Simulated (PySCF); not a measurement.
Calculations on `C(C)[O][GaH2-][AsH3+]`, in the order of a workflow; each names the level of the geometry that it ran on. Settings lines and outputs come from a driver script.

C2H10AsGaO.
Bonds: C1–C2, C2–O3, O3–Ga4, Ga4–As5. Hydrogens: H6, H7, H8 on C1; H9, H10 on C2; H11, H12 on Ga4; H13, H14, H15 on As5.

Step 1: PBE0-D3(BJ)/def2-SVP geometry optimisation, gas phase (PySCF 2.14.0) (from the GFN2-xTB geometry)
```json
{"job": {"xc": "PBE0", "basis": "def2-SVP", "d3": "d3bj", "grid": 1, "kind": "geom"}, "charge": 0, "multiplicity": 1}
```
```
step   0  E = -4316.82059034  max force = 0.040853
step   1  E = -4316.83014463  max force = 0.012289
step   2  E = -4316.83216688  max force = 0.006234
step   3  E = -4316.83342431  max force = 0.010160
...
step  11  E = -4316.83474839  max force = 0.000471
step  12  E = -4316.83474611  max force = 0.000208
step  13  E = -4316.83474545  max force = 0.000194
step  14  E = -4316.83474525  max force = 0.000205
optimisation converged
```

Final energy -4316.83475 Eh after 14 steps; dipole 2.96 D. Energies in Eh; «max force» is the largest Cartesian gradient component in Eh/bohr.

Hardware: one thread, x86-64 server, no GPU, shared host. Cost: 2.4 min of wall time.

Step 2: TDDFT PBE0/def2-SVPD, vertical, gas phase, core orbitals frozen in the response (PySCF 2.14.0, density-fitted response routines) (on the PBE0-D3(BJ)/def2-SVP geometry)
```json
{"job": {"kind": "uv", "xc": "PBE0", "basis": "def2-SVPD", "ip": true}, "charge": 0, "multiplicity": 1}
```
```
...
Static polarisability (au): isotropic 96.711, principal 85.046 96.030 109.057
Singlet excitations
state   eV       nm        f      main configurations
  1   5.5723    222.5   0.01253   H->L 0.81, H->L+1 0.13
  2   5.8582    211.6   0.01862   H-1->L 0.76, H->L+1 0.13
  3   5.8841    210.7   0.10765   H->L+1 0.59, H-1->L+1 0.14, H-1->L 0.11
  4   5.9610    208.0   0.00363   H->L+2 0.96
  5   6.1575    201.4   0.05914   H-1->L+1 0.78
  6   6.2194    199.4   0.00470   H->L+3 0.85
  7   6.3714    194.6   0.01248   H-1->L+2 0.98
  8   6.6208    187.3   0.00293   H-1->L+3 0.91
  9   6.8404    181.3   0.00734   H-2->L 0.90
 10   7.0420    176.1   0.01789   H->L+4 0.78, H-2->L+1 0.13
Triplet excitations (Tamm-Dancoff, eV): 5.2339 5.3828 5.6053 5.6746
Vertical ionisation energy (delta-SCF) = 8.8311 eV
```

HOMO -7.02 eV, LUMO -0.39 eV; lowest singlet 5.57 eV; lowest triplet 5.23 eV (Tamm–Dancoff); mean polarisability 96.7 au.

On one thread, x86-64 server (shared host), this took 2.5 min of wall time.

Step 3: delta-SCF UKS SCAN, pcX-2 on the ionised atom, pcseg-1 elsewhere, spin-free X2C (PySCF 2.14.0) (on the PBE0-D3(BJ)/def2-SVP geometry)
```json
{"job": {"kind": "xps"}, "charge": 0, "multiplicity": 1}
```
```
...
ground state, core basis on atom 0 (C), 177 functions
  E(ground) = -4352.71885689 Eh
hole in C 1s of atom 0
  E(ion) = -4342.04811031 Eh   <S^2> = 0.7682   hole on atom = 1.000   binding energy = 290.366 eV
ground state, core basis on atom 1 (C), 177 functions
  E(ground) = -4352.72074356 Eh
hole in C 1s of atom 1
  E(ion) = -4342.00572191 Eh   <S^2> = 0.7728   hole on atom = 1.000   binding energy = 291.571 eV
ground state, core basis on atom 2 (O), 177 functions
  E(ground) = -4352.74645215 Eh
hole in O 1s of atom 2
  E(ion) = -4333.03669499 Eh   <S^2> = 0.7629   hole on atom = 1.000   binding energy = 536.330 eV
```

C1s of C1 290.37 eV; C1s of C2 291.57 eV; O1s of O3 536.33 eV. SCF cycles are left out; they run on a coarse grid, and E(ground) and E(ion) are re-evaluated on a finer one. The log counts atoms from 0, this text from 1.

Time: 33 s. Hardware: x86-64 server, one thread, shared host.

Geometry of the electronic-property runs (PBE0-D3(BJ)/def2-SVP):
```
atom  x, y, z in Å
C1     1.558   -0.196   -1.140
C2     1.590    0.592    0.158
O3     0.624    0.248    1.098
Ga4   -0.451   -1.204    1.271
As5   -2.378    0.372    0.119
H6     0.584   -0.098   -1.647
H7     2.334    0.167   -1.831
H8     1.737   -1.269   -0.966
H9     2.599    0.490    0.607
H10    1.481    1.670   -0.081
H11   -0.343   -2.387    0.246
H12   -1.063   -1.273    2.710
H13   -1.954    0.954   -1.212
H14   -3.856    0.255   -0.210
H15   -2.465    1.688    0.856
```

One conformer stands for the species.
